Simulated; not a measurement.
Species: Ts. Configuration: [Rn] 5f14 6d10 7p5 7d2 (a chosen configuration; the ground configuration is not known).

Calculated with a radial shooting solver on a logarithmic mesh with Libxc functionals: Dirac Kohn-Sham, OLYP, spin-unpolarised, spherical densities, finite nucleus; open shells are shared between the two j in proportion to 2j + 1; Fermi nuclear charge, rms radius 6.13 fm (estimated from 0.836 A^(1/3) + 0.57 fm).

Energy parts (hartree):
| part | energy |
|---|---|
| total | -53538.9138 |
| kinetic | 80800.7663 |
| electron-nucleus | -152238.5315 |
| Hartree | 18684.0206 |
| exchange-correlation | -785.1692 |

Orbitals (lengths in bohr, moments of r in powers of bohr):
| orbital | occ. | eigenvalue (hartree) | <r> | small-component weight |
|---|---|---|---|---|
| 1s1/2 | 2 | -7944.794 | 0.008991 | 2.31e-01 |
| 2s1/2 | 2 | -1652.336 | 0.03680 | 5.77e-02 |
| 2p1/2 | 2 | -1618.929 | 0.02801 | 5.89e-02 |
| 2p3/2 | 4 | -1103.657 | 0.04237 | 4.27e-02 |
| 3s1/2 | 2 | -448.1766 | 0.09839 | 2.03e-02 |
| 3p1/2 | 2 | -430.0507 | 0.09028 | 2.06e-02 |
| 3p3/2 | 4 | -304.4425 | 0.1159 | 1.57e-02 |
| 3d3/2 | 4 | -274.3207 | 0.09848 | 1.56e-02 |
| 3d5/2 | 6 | -254.1722 | 0.1052 | 1.47e-02 |
| 4s1/2 | 2 | -131.5923 | 0.2113 | 8.03e-03 |
| 4p1/2 | 2 | -122.2939 | 0.2060 | 8.00e-03 |
| 4p3/2 | 4 | -85.94569 | 0.2521 | 6.14e-03 |
| 4d3/2 | 4 | -71.13121 | 0.2429 | 5.90e-03 |
| 4d5/2 | 6 | -65.57221 | 0.2547 | 5.54e-03 |
| 4f5/2 | 6 | -46.19006 | 0.2335 | 5.18e-03 |
| 4f7/2 | 8 | -44.52904 | 0.2390 | 5.03e-03 |
| 5s1/2 | 2 | -36.30196 | 0.4147 | 3.13e-03 |
| 5p1/2 | 2 | -31.97725 | 0.4187 | 3.04e-03 |
| 5p3/2 | 4 | -21.20534 | 0.5068 | 2.27e-03 |
| 5d3/2 | 4 | -14.81715 | 0.5302 | 2.02e-03 |
| 5d5/2 | 6 | -13.34529 | 0.5551 | 1.87e-03 |
| 5f5/2 | 6 | -5.68916 | 0.6189 | 1.45e-03 |
| 5f7/2 | 8 | -5.35122 | 0.6332 | 1.40e-03 |
| 6s1/2 | 2 | -7.90208 | 0.8239 | 1.01e-03 |
| 6p1/2 | 2 | -6.22166 | 0.8657 | 9.17e-04 |
| 6p3/2 | 4 | -3.69179 | 1.076 | 6.13e-04 |
| 6d3/2 | 4 | -1.65156 | 1.286 | 4.27e-04 |
| 6d5/2 | 6 | -1.41164 | 1.364 | 3.80e-04 |
| 7p1/2 | 1.66667 | -0.75013 | 2.061 | 1.73e-04 |
| 7p3/2 | 3.33333 | -0.38301 | 2.715 | 9.69e-05 |
| 7d3/2 | 0.8 | -0.04067 | 5.131 | 2.66e-05 |
| 7d5/2 | 1.2 | -0.03025 | 5.897 | 2.05e-05 |

The highest occupied level is 7d5/2 at -0.823 eV. Summed over all electrons, <r^2> = 155.6 bohr^2, which gives a Langevin (diamagnetic) susceptibility term of -123 x 10^-6 cm^3/mol. The electron density at the nucleus is 5.553e+07 e/bohr^3. The density falls to 0.001 e/bohr^3 at r = 5.42 bohr.

Time and hardware: the run behind this needed 0.31 s (wall time) on one thread (processor not recorded).
